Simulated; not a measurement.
Reactions of `CB(O)Br`.

Program: an electronic-structure code. Geometries: PBE0-D4/def2-TZVP. ΔE: electronic, gas phase. CBS: MP2 limit from def2 TZ/QZ plus the TZ coupled-cluster correction, frozen cores. Double bonds are as drawn, so ΔE can hold a change between cis and trans. Functionals use def2-TZVPP. For Br, Ge outer-core shells are correlated without core-valence functions, which leaves a few kJ/mol of doubt a bond. Scalar relativity is left out up to krypton. One conformer a species, not always the lowest.

```
                                                                                                             reaction  CCSD(T)/CBS(def2) (kcal/mol)
                                                                                `CB(O)Br` + `CCO` → `CB(O)CO` + `CBr`                             ?
                                                          `CB(O)Br` + `[CH3][GeH2][Br]` → `CB(C)O` + `[Br][GeH2][Br]`                           1.9
`CB(O)Br` + `[F][Zn-]1[O]C(C(F)(F)F)=CC(C(F)(F)F)=[O+]1` → `OB(F)Br` + `[CH3][Zn-]1[O]C(C(F)(F)F)=CC(C(F)(F)F)=[O+]1`                         -10.1
                                                                      `CB(O)Br` + `CC(=N)CF` → `CB(Br)CF` + `CC(=N)O`                          30.9
                                                         `CB(O)Br` + `F/C=[CH]/[AlH2]` → `CB(O)/C=C/F` + `[AlH2][Br]`                         -19.1
                                                                              `CB(O)Br` + `CSCS` → `CSB(C)Br` + `OCS`                             ?
```

**Question.** Fill in the missing values. (Estimate.)

**Answer.** The program gave: `CB(O)Br` + `CCO` → `CB(O)CO` + `CBr`: +30.0 kcal/mol; `CB(O)Br` + `CSCS` → `CSB(C)Br` + `OCS`: +24.5 kcal/mol.

Largest T1 diagnostic: 0.016, for `[F][Zn-]1[O]C(C(F)(F)F)=CC(C(F)(F)F)=[O+]1`.

Wall times of runs on species here (4 to 19 atoms): PBE0-D4/def2-TZVPP single point (19 runs), 1.1 to 5.5 s each on 2 to 11 threads, plus one NVIDIA H100 GPU for 2 of the runs; PBE0-D4/def2-TZVP vibrational analysis (14 runs), 26 s to 3.7 min each on 2 to 11 threads, plus one NVIDIA H100 GPU for one of the runs. They ran on various AMD EPYC, Arm Neoverse and Intel Xeon processors (where recorded). Some hosts were shared, so the times are rough. The program was a development build.
